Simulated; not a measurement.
Reactions of Al₂H₄O (`[OH][AlH][AlH2]`).

Program: an electronic-structure code. Geometries: PBE0-D4/def2-TZVP. ΔE: electronic, gas phase. CCSD(T)/CBS adds triple-zeta CCSD(T) − MP2 to the extrapolated MP2 energy (def2 sets, frozen cores). This one scheme is used for every species. Double bonds are as drawn, so ΔE can hold a change between cis and trans. DFT in def2-TZVPP. Elements past krypton have def2 core potentials. For I, Se outer-core shells are correlated without core-valence functions, which leaves a few kJ/mol of doubt a bond. Scalar relativity is left out up to krypton. One conformer a species, not always the lowest.

```csv
reaction,MP2/CBS(def2) (kcal/mol),ωB97X-V (kcal/mol),B2PLYP (kcal/mol),CCSD(T)/CBS(def2) (kcal/mol)
`[OH][AlH][AlH2]` + CH₃SH → `C[S][AlH][OH]` + `[AlH3]`,-28.8,-25.0,-25.8,-25.7
`[OH][AlH][AlH2]` + H₂Se → `[AlH2][AlH][SeH]` + H₂O,0.5,3.0,3.5,0.9
`[OH][AlH][AlH2]` + tert-butanol → `CC(C)(C)[O][AlH2]` + `[OH][AlH2]`,-35.7,-32.5,-33.9,-32.5
`[OH][AlH][AlH2]` + `[SiH3]N[SiH3]` → `[AlH2][N]([SiH3])[SiH3]` + `[OH][AlH2]`,-28.7,-24.7,-25.5,-25.7
`[OH][AlH][AlH2]` + NH₃ → `[NH2][AlH][AlH2]` + H₂O,10.2,10.8,11.2,9.9
`[OH][AlH][AlH2]` + `N=C[SeH]` → `[AlH2]/[N]=C\[SeH]` + `[OH][AlH2]`,-26.7,-22.5,-25.7,-23.0
`[OH][AlH][AlH2]` + HI → `[OH][AlH][I]` + `[AlH3]`,-42.0,-36.8,-37.7,-37.7
`[OH][AlH][AlH2]` + HCl → `[OH][AlH][Cl]` + `[AlH3]`,-43.1,-40.0,-41.1,-39.8
`[OH][AlH][AlH2]` + `CC[SiH3]` → `C[CH]([SiH3])[AlH][AlH2]` + H₂O,33.1,34.4,36.5,32.9
`[OH][AlH][AlH2]` + `CC(=N)O` → `C/C(O)=[N]\[AlH2]` + `[OH][AlH2]`,-24.8,-21.3,-23.5,-21.3
```

Largest T1 diagnostic: 0.014, for `C/C(O)=[N]\[AlH2]`.

Wall-clock times of runs on species here (2 to 17 atoms): PBE0-D4/def2-TZVPP single point (24 runs), 0.2 to 11 s each on 2 to 4 threads, plus one NVIDIA H100 GPU for one of the runs; PBE0-D4/def2-TZVP vibrational analysis (20 runs), 0.8 s to 3 min each on 2 to 4 threads. They ran on various AMD EPYC, Arm Neoverse and Intel Xeon processors (where recorded). Some hosts and some GPUs were shared, so the times are rough. The program was a development build.
